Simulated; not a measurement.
The cobalt ion Co+, 26 electrons, occupied as [Ne] 3s1 3p6 3d8 4s1 (not the ground configuration).

Method: scalar-relativistic Kohn-Sham, PBEsol, spin-polarised, spherical densities, point nucleus; open shells are filled with parallel spins first; computed with a radial shooting solver on a logarithmic mesh with Libxc functionals.

Energy parts (eV):
part                      energy
total                 -37775.534
kinetic                38257.814
electron-nucleus      -90302.158
Hartree                15840.818
exchange-correlation   -1572.009

Orbitals (lengths in bohr, moments of r in powers of bohr; r(90%) holds 90 % of the orbital's charge):
\begin{tabular}{lrrrrrr}
orbital & occ. & eigenvalue (eV) & <1/r> & r(90%) & <r^4> & <r> \\ \hline
1s up & 1 & -7599.848 & 27.02 & 0.100 & 0.00004647 & 0.05622 \\
1s down & 1 & -7599.149 & 27.02 & 0.100 & 0.00004647 & 0.05622 \\
2s up & 1 & -909.4929 & 5.810 & 0.396 & 0.01039 & 0.2557 \\
2s down & 1 & -907.7917 & 5.814 & 0.396 & 0.01034 & 0.2555 \\
2p up & 3 & -781.0391 & 5.704 & 0.369 & 0.007861 & 0.2250 \\
2p down & 3 & -779.5958 & 5.708 & 0.368 & 0.007815 & 0.2248 \\
3s up & 1 & -113.9159 & 1.839 & 1.16 & 0.7671 & 0.7715 \\
3s down & 0 & -109.9365 & 1.830 & 1.16 & 0.7850 & 0.7751 \\
3p up & 3 & -77.1959 & 1.698 & 1.25 & 1.063 & 0.8116 \\
3p down & 3 & -73.3730 & 1.686 & 1.26 & 1.100 & 0.8173 \\
3d up & 5 & -19.3624 & 1.326 & 1.76 & 4.799 & 1.012 \\
3d down & 3 & -15.9871 & 1.296 & 1.83 & 5.865 & 1.048 \\
4s up & 1 & -13.5438 & 0.5086 & 3.81 & 89.97 & 2.555 \\
4s down & 0 & -11.7541 & 0.4948 & 3.95 & 103.2 & 2.630 \\
\end{tabular}

The highest occupied level is 4s up at -13.544 eV. The configuration is held as typed, so some empty levels lie below it. Summed over all electrons, <r^2> = 24.49 bohr^2, which gives a Langevin (diamagnetic) susceptibility term of -19.4 x 10^-6 cm^3/mol. The density falls to 0.001 e/bohr^3 at r = 3.76 bohr. Spin moment in Bohr magnetons: 4.

The calculation behind this took 0.16 s of wall time on one thread (processor not recorded).
